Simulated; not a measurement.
The numbers below are computed, except where a source is named.
Question: Valence configurations of Cf+ (all share [Rn]). Code: a radial shooting solver on a logarithmic mesh with Libxc functionals. Model: Dirac Kohn-Sham, LDA (Slater exchange, Perdew-Wang correlation), spin-unpolarised, spherical densities, finite nucleus; open shells are shared between the two j in proportion to 2j + 1; Fermi nuclear charge, rms radius 5.84 fm (estimated from 0.836 A^(1/3) + 0.57 fm). Order these by energy: 5f9 7s2; 5f11; 5f10 6d0.5 7s0.5; 5f9 6d1 7s1; 5f10.5 7s0.5; 5f7 6d2 7s1 7p1; 5f10 7s1; 5f10 7p1; 5f8 6d2 7s1; 5f8 7s1 7p2.

Answer: From the lowest, in eV above it: 5f10.5 7s0.5 0.000; 5f10 7s1 0.134; 5f11 0.643; 5f10 6d0.5 7s0.5 1.586; 5f9 7s2 3.228; 5f10 7p1 4.451; 5f9 6d1 7s1 5.535; 5f8 6d2 7s1 13.901; 5f8 7s1 7p2 22.005; 5f7 6d2 7s1 7p1 29.855. NIST lists [Rn] 5f10 7s1 as the ground configuration; this level of theory puts 5f10.5 7s0.5 lower, by 0.134 eV. The energies are those of spherical spin-averaged densities, not of single terms.

Run times: 10 timed runs behind this needed 0.22 to 0.25 s of wall time each (median 0.23 s), on one thread (processor not recorded).
